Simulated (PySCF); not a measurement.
The scaffold NC-X carries different groups X. All species are isolated molecules in the gas phase. One relaxed conformer stands for each flexible species; it need not be the lowest. Strings in code marks are SMILES.

All values below come from B3LYP-D3(BJ)/def2-TZVP in PySCF. B3LYP has the VWN-RPA correlation part, as in Gaussian. Delta-SCF ions had no search for a lower state. Excitations are Tamm–Dancoff values on a coarser integration grid. The basis has no diffuse functions, so Rydberg states are missing or too high.

| species | vertical ionisation energy (Delta-SCF) (eV) | S1 excitation (TDA) (eV) |
|---|---|---|
| X = methoxy (`COC#N`) | 11.13 | 7.12 |
| X = formyl (`N#CC=O`) | ___ | ___ |
| X = methylthio (`C(#N)SC`) | 9.94 | 4.92 |
| X = cyanomethyl | 12.32 | ___ |
| X = methylamino (`CNC#N`) | 9.89 | 5.97 |
| X = propynyl (`CC#CC#N`) | 10.56 | 5.18 |

**Question.** Complete the blanks.

**Answer.** 
- X = formyl (`N#CC=O`), vertical ionisation energy (Delta-SCF) (eV): 11.82
- X = formyl (`N#CC=O`), S1 excitation (TDA) (eV): 3.79
- X = cyanomethyl, S1 excitation (TDA) (eV): 7.54
